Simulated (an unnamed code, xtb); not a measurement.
**Ligand exchange: NaBr + C2H3ClO → NaCl + C2H3BrO**

Species: NaBr, singlet; C2H3ClO `CC(=O)Cl`, singlet; NaCl, singlet; C2H3BrO (acetyl bromide) `CC(=O)Br`, singlet. The partners trade Br for Cl: Na–Br and C–Cl bonds give way to Na–Cl and C–Br.

Shapes, held fixed at every level: PBE0-D4/def2-TZVP. Programs: unnamed code, xtb 6.7.1. The zero-point and thermal change to 298 K, harmonic and unscaled (PBE0-D4/def2-TZVP), is -0.7 kJ/mol.

| level | kind | ΔH(298 K) (kJ/mol) | less CCSD(T)/def2-TZVPP |
| --- | --- | --- | --- |
| GFN2-xTB | semi-empirical | +52.0 | +33.8 |
| r2SCAN-D4/def2-TZVPP | meta-GGA | +17.6 | -0.6 |
| B3LYP-D4/def2-TZVPP | global hybrid | +16.3 | -1.9 |
| BHLYP-D4/def2-TZVPP | global hybrid | +21.9 | +3.7 |
| r2SCAN0-D4/def2-TZVPP | global hybrid | +21.5 | +3.3 |
| B2PLYP/def2-TZVPP | double hybrid | +18.0 | -0.2 |
| MP2/def2-TZVPP | perturbation theory | +16.2 | -2.0 |
| CCSD/def2-SVP | coupled cluster or CI | +33.0 | +14.8 |
| CCSD(T)/def2-TZVPP | coupled cluster or CI | +18.2 | 0.0 |

The highest level, CCSD(T)/def2-TZVPP, gives ΔH(298 K) = +18.2 kJ/mol; the levels span +16.2 to +52.0. The column of differences is taken from that level and isn't an error. No measured value is set beside it here. Relativity is left out for Br unless named. Correlated rows may include outer-core shells of Br, Na, which these sets cover unevenly.
